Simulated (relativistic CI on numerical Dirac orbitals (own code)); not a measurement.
Rg CIV: sensitivity of the levels to the model

Base calculation: Dirac-Coulomb-Breit CI, KLI orbitals optimised for each configuration, a model potential for QED, unscaled Slater integrals.

CI space (outside the closed core 1s2): 2s2 2p4, 2s 2p5, 2p6, 2s2 2p3 3s, 2s2 2p3 3p, 2s2 2p3 3d, 2p5 3s, 2s 2p4 3s, 2p5 3p, 2p5 3d, 2s2 2p3 4s, 2s 2p4 3p, 2s2 2p3 4p, 2s2 2p2 3s2, 2s2 2p3 4d, 2s2 2p3 4f, 2s 2p4 3d, 2s2 2p2 3s 3p, 2s2 2p3 5s, 2s2 2p2 3s 3d, 2s2 2p3 5p, 2s2 2p2 3p2, 2s2 2p3 5d, 2s2 2p3 5f, 2s2 2p3 5g, 2s2 2p2 3p 3d, 2s2 2p2 3d2, 2s 2p3 3s2, 2s 2p4 4s, 2s 2p4 4p, 2s 2p3 3s 3p, 2s 2p4 4d, 2s 2p4 4f, 2s 2p3 3s 3d, 2s 2p3 3p2, 2s 2p3 3p 3d. Levels of other configurations are missing.

The lowest level and the first level of each name with at least 55 % of one term (blank where a level has no safe partner in the second run):

```tsv
Level	Base (eV)	Shift (eV)
2s2 2p4 3P_2	0.0	0.0
2s2 2p4 1S_0	117.1	
2s2 2p4 3P_1	10562.7	-10562.7
2s2 2p4 1D_2	10572.5	-10510.9
2s 2p5 3P°_2	11308.7	-10812.0
2s 2p5 1P°_1	11471.2	
2s2 2p4 3P_0	21265.1	
2s2 2p3 3p 3P_0	21873.6	-499.4
2s 2p5 3P°_0	21929.1	-21432.3
2s 2p5 3P°_1	21970.0	
2s2 2p3 3d 3P°_0	21999.6	
2p6 1S_0	22858.9	-21699.9
2s2 2p3 3s 3D°_3	29055.2	-7761.5
2s2 2p3 3s 3S°_1	29064.9	
2s2 2p3 3s 1D°_2	29076.0	-7763.9
2s2 2p3 3s 3P°_0	29176.2	-7836.1
2s2 2p3 3s 3P°_1	29177.3	-7837.2
2s2 2p3 3p 3D_1	29377.8	-7946.1
2s2 2p3 4d 3P°_0	29596.1	
2s 2p4 3s 5P_3	29686.2	-8070.1
2s 2p4 3s 3P_2	29754.7	
2s2 2p3 4f 3D_1	29883.4
```

At this charge energies of transitions that change n are usually good to better than 1 %, and those within a shell (Δn = 0) to a few per cent.

(1) One thing was changed in a second run, which moved the levels as shown. Which?
A. configuration mixing switched off
B. non-relativistic limit
C. Breit term removed
D. QED terms removed

Answers

(1) B. Non-relativistic limit. Without relativity the fine structure collapses and s electrons lose their extra binding.

LS names give the leading component of a level, which can be under half, so a name can repeat, a term be missing and a line seem to break the LS rules.

Of two timed runs behind this, the shorter took 1.6 s of wall time and the longer 8.6 s, on one thread (processor not recorded).
